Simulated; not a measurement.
Hs+, configuration [Rn] 5f14 6d5 7s2.

Method: Dirac Kohn-Sham, B86b exchange with PBE correlation, spin-unpolarised, spherical densities, finite nucleus; open shells are shared between the two j in proportion to 2j + 1; Fermi nuclear charge, rms radius 5.97 fm (estimated from 0.836 A^(1/3) + 0.57 fm); computed with a radial shooting solver on a logarithmic mesh with Libxc functionals.

Energy parts (Ry):
part                        energy
total                  -85726.5951
kinetic                117699.7394
electron-nucleus      -233010.4875
Hartree                 30893.8862
exchange-correlation    -1309.7332

Orbitals (lengths in bohr, moments of r in powers of bohr):
| orbital | occ. | eigenvalue (Ry) | <r> | <r^4> | small-component weight |
|---|---|---|---|---|---|
| 1s1/2 | 2 | -12751.64 | 0.01052 | 7.872e-08 | 1.88e-01 |
| 2s1/2 | 2 | -2545.576 | 0.04319 | 9.691e-06 | 4.59e-02 |
| 2p1/2 | 2 | -2475.830 | 0.03386 | 5.156e-06 | 4.64e-02 |
| 2p3/2 | 4 | -1826.601 | 0.04654 | 0.00001385 | 3.60e-02 |
| 3s1/2 | 2 | -674.9858 | 0.1139 | 0.0003469 | 1.61e-02 |
| 3p1/2 | 2 | -641.2634 | 0.1056 | 0.0002824 | 1.61e-02 |
| 3p3/2 | 4 | -485.6297 | 0.1282 | 0.0005760 | 1.30e-02 |
| 3d3/2 | 4 | -432.7164 | 0.1095 | 0.0003495 | 1.29e-02 |
| 3d5/2 | 6 | -404.9117 | 0.1158 | 0.0004208 | 1.22e-02 |
| 4s1/2 | 2 | -188.7997 | 0.2446 | 0.006577 | 6.19e-03 |
| 4p1/2 | 2 | -172.5187 | 0.2404 | 0.006392 | 6.11e-03 |
| 4p3/2 | 4 | -128.8512 | 0.2822 | 0.01185 | 4.91e-03 |
| 4d3/2 | 4 | -103.4111 | 0.2741 | 0.01140 | 4.69e-03 |
| 4d5/2 | 6 | -96.08911 | 0.2855 | 0.01329 | 4.43e-03 |
| 4f5/2 | 6 | -62.62860 | 0.2655 | 0.01128 | 4.08e-03 |
| 4f7/2 | 8 | -60.50894 | 0.2708 | 0.01212 | 3.97e-03 |
| 5s1/2 | 2 | -47.27809 | 0.4883 | 0.09907 | 2.28e-03 |
| 5p1/2 | 2 | -40.17499 | 0.4981 | 0.1099 | 2.17e-03 |
| 5p3/2 | 4 | -28.08354 | 0.5824 | 0.2049 | 1.69e-03 |
| 5d3/2 | 4 | -17.71964 | 0.6225 | 0.2852 | 1.46e-03 |
| 5d5/2 | 6 | -15.97434 | 0.6490 | 0.3374 | 1.36e-03 |
| 5f5/2 | 6 | -4.02890 | 0.7928 | 0.9640 | 9.12e-04 |
| 5f7/2 | 8 | -3.69877 | 0.8133 | 1.080 | 8.73e-04 |
| 6s1/2 | 2 | -8.35701 | 1.028 | 1.966 | 6.24e-04 |
| 6p1/2 | 2 | -5.96668 | 1.112 | 2.790 | 5.32e-04 |
| 6p3/2 | 4 | -3.71815 | 1.358 | 6.357 | 3.57e-04 |
| 6d3/2 | 2 | -1.13716 | 1.881 | 29.01 | 1.81e-04 |
| 6d5/2 | 3 | -0.98029 | 2.020 | 39.35 | 1.56e-04 |
| 7s1/2 | 2 | -1.15471 | 2.607 | 87.03 | 9.42e-05 |

The highest occupied level is 6d5/2 at -13.338 eV. The electron density at the nucleus is 2.461e+07 e/bohr^3. Summed over all electrons, <r^2> = 72.01 bohr^2, which gives a Langevin (diamagnetic) susceptibility term of -57 x 10^-6 cm^3/mol. The density falls to 0.001 e/bohr^3 at r = 4.32 bohr. For comparison, the ionisation energy in NIST's Atomic Spectra Database is 18.2 eV (semi-empirical). In exact Kohn-Sham theory the highest level is minus the ionisation energy, but local and semilocal functionals leave it too shallow, through self-interaction and a potential that decays too fast; potentials with the right tail come closer.

Beside tabulated values, note that spin-unpolarised runs miss the spin-polarisation part of the exchange energy of open shells.

Cost: the run behind this took 0.23 s of wall time on one thread (processor not recorded).
